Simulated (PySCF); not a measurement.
A mixed set of molecules.

All values: PBE0/def2-SVPD (PySCF) at GFN2-xTB geometries, gas phase, one conformer each. Core orbitals are frozen in the response; Δα² is half the sum of the squared differences of the principal polarisabilities. Dipoles and anisotropies that the point group forbids are given as zero.

Task: Rank by HOMO energy, lowest first.
A. `C#C[C@@]1(C=C)CC1=C`
B. `C#CCCC1=CC1=C`
C. `O=Cc1ccnnn1`
D. `N#CC#CC(F)(F)Cl`
E. `CO[C@@H](F)C(N)=O`
F. `Fc1ccc(F)cc1`

Result: D (-9.45 eV), E (-7.77 eV), C (-7.53 eV), F (-7.27 eV), A (-7.00 eV), B (-5.99 eV).

Task: Rank by HOMO–LUMO gap, highest first.
A. `C1(=C)C[C@]1(C=C)C#C`
B. `C#C/C(=C(\C#N)F)C#N`
C. `O=Cc1ccnnn1`
D. `CO[C@@H](F)C(N)=O`
E. `Fc1ccc(F)cc1`
F. `O1[C@]2([C@@]1(C[C@@H](F)[C@H]2F)F)F`

Result: F (8.83 eV), D (7.80 eV), A (6.73 eV), E (6.37 eV), B (4.82 eV), C (4.24 eV).

All values together:

```csv
SMILES,formula,μ (D),HOMO (eV),LUMO (eV),α (Å³),Δα (Å³),electrons,α per electron (Å³)
F[C@@H]1C[C@]2(F)O[C@]2(F)[C@@H]1F,C5H4F4O,4.08,-8.65,0.18,8.81,1.50,78,0.113
N#CC#CC(F)(F)Cl,C4ClF2N,1.55,-9.45,-2.67,10.60,9.58,66,0.161
Fc1ccc(F)cc1,C6H4F2,0.00,-7.27,-0.90,9.88,5.73,58,0.170
CO[C@@H](F)C(N)=O,C3H6FNO2,3.32,-7.77,0.02,8.13,2.31,56,0.145
C#C[C@@]1(C=C)CC1=C,C8H8,0.71,-7.00,-0.27,13.61,4.61,56,0.243
C#CCCC1=CC1=C,C8H8,1.91,-5.99,-0.35,13.84,9.50,56,0.247
C#C/C(C#N)=C(/F)C#N,C6HFN2,2.13,-8.41,-3.59,12.23,8.85,60,0.204
FC1=C(C(F)(F)F)COC1,C5H4F4O,1.90,-7.69,-0.69,9.45,3.69,78,0.121
COCC=O,C3H6O2,2.13,-7.45,-1.15,6.74,1.85,40,0.168
O=CN[C@@H]1CC[C@H]1F,C5H8FNO,4.85,-7.66,0.27,10.38,3.29,62,0.167
O=Cc1ccnnn1,C4H3N3O,2.70,-7.53,-3.28,9.87,6.47,56,0.176
[H]/N=C1/[C@@H](F)C[C@H]1OC,C5H8FNO,4.41,-7.52,-0.96,10.49,3.10,62,0.169
```

Conformers: `[F:1][C@@H:2]1[CH2:3][C@:4]2([F:5])[O:6][C@:7]2([F:8])[C@@H:9]1[F:10]` with F1–C2–C3–C4 -95°, C2–C3–C4–F5 -162°, C3–C4–O6–C7 -99°, C4–O6–C7–F8 -114°; `[CH3:1][O:2][C@@H:3]([F:4])[C:5]([NH2:6])=[O:7]` with C1–O2–C3–F4 72°, O2–C3–C5–N6 -61°, C3–C5–N6–H 179° and 2°; `[CH:1]#[C:2][C@@:3]1([CH:4]=[CH2:5])[CH2:6][C:7]1=[CH2:8]` with C2–C3–C4–C5 -168°; `[CH:1]#[C:2][CH2:3][CH2:4][C:5]1=[CH:6][C:7]1=[CH2:8]` with C2–C3–C4–C5 -179°, C3–C4–C5–C6 -1°; `[CH3:1][O:2][CH2:3][CH:4]=[O:5]` with C1–O2–C3–C4 -75°, O2–C3–C4–O5 163°; `[O:1]=[CH:2][NH:3][C@@H:4]1[CH2:5][CH2:6][C@H:7]1[F:8]` with O1–C2–N3–C4 1°, C2–N3–C4–C5 -124°, N3–C4–C5–C6 -135°, C4–C5–C6–C7 14°, C5–C6–C7–F8 -132°, N3–C4–C7–C6 135°; `[O:1]=[CH:2][c:3]1[cH:4][cH:5][n:6][n:7][n:8]1` with O1–C2–C3–C4 0°; `[H]/[N:8]=[C:7]1\[C@H:3]([O:2][CH3:1])[CH2:4][C@@H:5]1[F:6]` with C1–O2–C3–C4 -77°, O2–C3–C4–C5 -131°, C3–C4–C5–F6 133°, C4–C5–C7–N8 159°, O2–C3–C7–C5 135°.

Task: How closely does the mean polarisability follow the number of electrons in this set?

Result: The correlation coefficient is 0.06; α per electron runs from 0.113 to 0.247 Å³.

Time and hardware: 12 timed runs behind this (TDDFT PBE0/def2-SVPD; inputs of 8 to 16 atoms) needed 11 to 90 s of wall time each (median 31 s), on one thread of various AMD EPYC, Arm Neoverse and Intel Xeon processors (where recorded). Some hosts were shared with other jobs, which can slow a run.
